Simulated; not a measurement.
Results of a calculation; reference values are marked as such.
Initial-state core-level shifts of the curium ion Cm3+ when its valence configuration changes from [Rn] 5f7. Level of theory: Dirac Kohn-Sham, PBE, spin-unpolarised, spherical densities, finite nucleus; open shells fill j = l - 1/2 first; Fermi nuclear charge, rms radius 5.8153 fm (a radial shooting solver on a logarithmic mesh with Libxc functionals). Shifts are changes of the shell-averaged eigenvalues in eV (positive: less bound); the change of the density at the nucleus, which sets a Mossbauer isomer shift, is in e/bohr^3, on a base of 8.671e+06.

valence	3d	4s	4f	6p	density at nucleus
5f6 6d1	-5.655	-5.632	-5.658	-2.638	+139.8
5f5 7s2	-16.699	-16.527	-16.571	-9.241	+1268.3
5f6.5 7s0.5	-3.836	-3.816	-3.828	-2.257	+275.0
5f6 7s1	-7.862	-7.811	-7.835	-4.549	+576.9
5f6 7p1	-8.770	-8.723	-8.746	-5.387	+215.0
5f6.5 7p0.5	-4.294	-4.275	-4.287	-2.685	+102.2
5f5.5 6d1 7p0.5	-10.346	-10.274	-10.311	-5.364	+256.9
5f3.5 6d1 7p2.5	-30.962	-30.574	-30.650	-16.601	+791.6
5f5 7p2	-18.473	-18.305	-18.349	-10.843	+478.0

Run times: 10 timed runs behind this needed 0.21 to 0.23 s of wall time each (median 0.22 s), on one thread (processor not recorded).
